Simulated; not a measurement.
Ideal-gas functions of AlH₄NSeSi, SMILES `[SeH][SiH]1[NH][AlH]1` at 400 K and 1 bar, from a frequency run at PBE0-D4/def2-TZVP.

Molar mass 152.07 g/mol, point group C1 (symmetry number 1), electronic degeneracy 1, moments of inertia 56.706, 451.883, 466.842 u Å². Harmonic wavenumbers (cm⁻¹, unscaled): 99, 139, 198, 332, 411, 444, 511, 582, 625, 664, 715, 806, 886, 952, 1945, 2183, 2441, 3595.

Use S(trans) = R[1.5 ln M + 2.5 ln T − 1.1517]; rotational temperatures θ = 24.2544 K / I; S(rot) = R[ln(√π/σ · √(T³/θAθBθC)) + 1.5]; for each mode x = 1.438777 ν̃/T, S = R[x/(eˣ − 1) − ln(1 − e⁻ˣ)] and H = RT x/(eˣ − 1); 1 cm⁻¹ = 0.0119627 kJ/mol; R = 8.31446 J/(mol·K).

Q: By hand: the entropy, in J/(mol·K).

A: Translation 177.6. Rotation: θ = 0.4277, 0.0537, 0.052 K, giving 119.9. Vibration, mode by mode: 16.94, 14.16, 11.31, 7.32, 5.78, 5.25, 4.33, 3.54, 3.13, 2.81, 2.43, 1.88, 1.49, 1.23, 0.06, 0.03, 0.01, 0.00, in all 81.7. Electronic 0.0. Sum 379.2 J/(mol·K).

Q: By hand: H − E and G − E in kJ/mol, counted from the electronic energy.

A: Zero-point energy ½ × 17528 × 0.0119627 = 104.8; thermal vibration 18.1; translation, rotation and pV give 4 RT = 13.3. H − E = 136.2 kJ/mol, and G − E = 136.2 − 400 × 379.2/1000 = -15.5 kJ/mol.

Vibration gives 22 % of the entropy, 31.1 J/(mol·K) of it from the modes under 150 cm⁻¹: soft modes count most, and the harmonic formula is weakest for them. The sum counts one conformer and one mirror image; others add a mixing term.

Wall times of runs on this molecule (8 atoms): PBE0-D4/def2-TZVP relaxation, 27 s; PBE0-D4/def2-TZVP vibrational analysis, 88 s. They ran on 4 threads of Arm Neoverse V2. The hosts were shared with other jobs. The program was a development build.
